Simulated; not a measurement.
Results of a calculation; reference values are marked as such.
Task: These are the eigenvalues of the occupied orbitals of an atom or ion with whole-number occupations (hartree). Code: a radial shooting solver on a logarithmic mesh with Libxc functionals. Model: scalar-relativistic Kohn-Sham, RPBE, spin-polarised, spherical densities, point nucleus.

orbital  eigenvalue
1s down   -5674.108
1s up     -5674.108
2s up     -1111.529
2s down   -1111.529
2p up     -877.2416
2p down   -877.2414
3s up     -291.5296
3s down   -291.5233
3p up     -228.2098
3p down   -228.2029
3d up     -183.4445
3d down   -183.4391
4s up     -80.16010
4s down   -80.15612
4p up     -59.62386
4p down   -59.62069
4d up     -42.55870
4d down   -42.55508
4f up     -25.64089
4f down   -25.63491
5s up     -20.02058
5s down   -20.00269
5p up     -13.38917
5p down   -13.36665
5d up      -7.45430
5d down    -7.42912
6s up      -4.18401
6s down    -4.16412
6p up      -2.59522
6p down    -2.58189
5f up      -2.03534
5f down    -2.01149

Which element is it, and in what charge state? The configuration may be excited. Open shells, if any, are filled with parallel spins first.

Result: Z = 103, lawrencium, charge +4: Lr4+ in [Rn] 5f13. The list shows which subshells hold electrons but not how many an open one holds; the 1s level, -5674.1 hartree, gives Z - s = 106.5 by -(Z - s)^2/2, which with screening and relativity narrows Z to a few neighbours, and the depths of the outer levels then fix element, charge and occupations together.

Run time: the run behind this took 0.43 s (wall time) on one thread (processor not recorded).
